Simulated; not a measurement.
Results of a calculation; reference values are marked as such.
All-electron atom: I III in [Kr] 4d10 5s2 5p3.

Code: a radial shooting solver on a logarithmic mesh with Libxc functionals. Model: non-relativistic Kohn-Sham, PBE, spin-polarised, spherical densities, point nucleus; open shells are filled with parallel spins first (spin-orbit coupling, left out, can overturn this in heavy ions); relativity is left out, which matters for an element this heavy.

Energy parts (hartree):
total: -6918.96158
kinetic: 6916.48426
electron-nucleus: -16388.29832
Hartree: 2728.23882
exchange-correlation: -175.38634

Orbitals (lengths in bohr, moments of r in powers of bohr; <r^-3> diverges for s and p1/2; r(max) is where P^2 peaks):
| orbital | occ. | eigenvalue (hartree) | <r^-3> | <r^2> | <r> | r(max) |
|---|---|---|---|---|---|---|
| 1s up | 1 | -1163.769 | - | 0.001100 | 0.02868 | 0.01900 |
| 1s down | 1 | -1163.765 | - | 0.001100 | 0.02868 | 0.01900 |
| 2s up | 1 | -175.9638 | - | 0.01790 | 0.1235 | 0.1049 |
| 2s down | 1 | -175.9620 | - | 0.01790 | 0.1235 | 0.1049 |
| 2p up | 3 | -165.4033 | 4893 | 0.01344 | 0.1051 | 0.08202 |
| 2p down | 3 | -165.3998 | 4892 | 0.01344 | 0.1051 | 0.08202 |
| 3s up | 1 | -36.02908 | - | 0.1227 | 0.3279 | 0.2988 |
| 3s down | 1 | -36.02550 | - | 0.1226 | 0.3279 | 0.2988 |
| 3p up | 3 | -31.58905 | 916.8 | 0.1173 | 0.3183 | 0.2853 |
| 3p down | 3 | -31.58490 | 916.8 | 0.1173 | 0.3183 | 0.2853 |
| 3d up | 5 | -23.33750 | 149.0 | 0.09861 | 0.2889 | 0.2325 |
| 3d down | 5 | -23.33358 | 149.0 | 0.09860 | 0.2889 | 0.2325 |
| 4s up | 1 | -6.87543 | - | 0.6690 | 0.7698 | 0.7076 |
| 4s down | 1 | -6.86658 | - | 0.6684 | 0.7695 | 0.7079 |
| 4p up | 3 | -5.32254 | 178.4 | 0.7373 | 0.8046 | 0.7267 |
| 4p down | 3 | -5.31300 | 178.5 | 0.7354 | 0.8039 | 0.7269 |
| 4d up | 5 | -2.67704 | 22.09 | 0.9775 | 0.9143 | 0.7749 |
| 4d down | 5 | -2.66247 | 22.24 | 0.9645 | 0.9093 | 0.7748 |
| 5s up | 1 | -1.29632 | - | 4.251 | 1.948 | 1.750 |
| 5s down | 1 | -1.20385 | - | 4.239 | 1.941 | 1.727 |
| 5p up | 3 | -0.93339 | 21.30 | 5.531 | 2.217 | 1.960 |
| 5p down | 0 | -0.83865 | 21.38 | 5.673 | 2.239 | 1.945 |

The highest occupied level is 5p up at -25.399 eV. The spin density at the nucleus is -1.082 e/bohr^3 (1s -0.201, 2s 0.045, 3s 0.028, 4s 0.095, 5s -1.048). Summed over all electrons, <r^2> = 42.60 bohr^2, which gives a Langevin (diamagnetic) susceptibility term of -33.7 x 10^-6 cm^3/mol. Spin moment in Bohr magnetons: 3. The electron density at the nucleus is 1.051e+05 e/bohr^3. Virial ratio -V/T = 2.00036. For comparison, the ionisation energy in NIST's Atomic Spectra Database is 29.57 eV (measured). In exact Kohn-Sham theory the highest level is minus the ionisation energy, but local and semilocal functionals leave it too shallow, through self-interaction and a potential that decays too fast; potentials with the right tail come closer. The density falls to 0.001 e/bohr^3 at r = 3.93 bohr.

The run behind this took 0.19 s of wall time on one thread (processor not recorded).
